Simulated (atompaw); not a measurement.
**Pseudopotential generation for strontium (Sr): PAW (atompaw), PBE, scalar-relativistic.**

atompaw 4.2.0.5 was run on this input:

```
Sr 38
GGA-PBE scalarrelativistic loggrid 1500 logderivrange -5 5 251
5 5 4 0 0 0
5 1 0
4 2 0
0 0 0
c
c
c
v
v
c
c
v
v
c
v
2
2.75 2.50 1.80 2.40
n
n
y
0.35
n
custom rrkj gramschmidtortho sinc
3 0 ultrasoft
1.75
2.70
2.65
2.75
0.60
0.60
PWSCFOUT
UPFDX 0.0125d0 UPFXMIN -7.d0 UPFZMESH 38.d0
END
```

Command:

```bash
atompaw < Sr.input > Sr.log
```

Output (summary file):

```
[... start of the log left out ...]
   Valence                  :     -260.12607264183686

 PAW parameters:
       lmax =            2
         rc =    2.7545525498498868
        irc =         1105
   rc_shape =    2.5078737928597841
    rc_vloc =    1.8136189266974083
    rc_core =    2.4031724489366715
   Vloc: Non norm-conserving form with l= 3;e=   0.0000E+00
   Projector type: RRKJ pseudization + Gram-Schmidt ortho.
   Sinc^2 compensation charge shape zeroed at   2.5079E+00

 Number of basis functions     6
 No.   n  nodes  l      Energy         Cp coeff         Occ
  1    4    3    0   -0.3006125E+01  0.1000000E+01  0.2000000E+01
  2    5    4    0   -0.2591732E+00 -0.7303053E-01  0.2000000E+01
  3    4    2    1   -0.1677396E+01  0.1000000E+01  0.6000000E+01
  4    5    3    1   -0.9439565E-01 -0.1029237E+01  0.0000000E+00
  5    4    1    2   -0.9418306E-01  0.1000000E+01  0.0000000E+00
  6  999    2    2    0.3500000E+00  0.2861892E-03  0.0000000E+00

 Eigenvalues of overlap operator (in the basis of projectors):
    1       -2.33489422E+00
    2        2.49684261E-02
    3        7.47778564E-01
    4        5.33088979E+00
    5        1.41740963E+01
    6        2.88656247E+02

The overlap operator has at least one negative eigenvalue!
It might be not positive definite...
Program is stopping.
This probably means that your projectors are too similar
or that your PAW basis is incomplete.
Advice: try to change your input parameters (f.i. : reference energies).
```

The run stopped because the overlap operator built from these waves and projectors is not positive definite.

The run took about 6.6 s on one core of a shared server CPU.
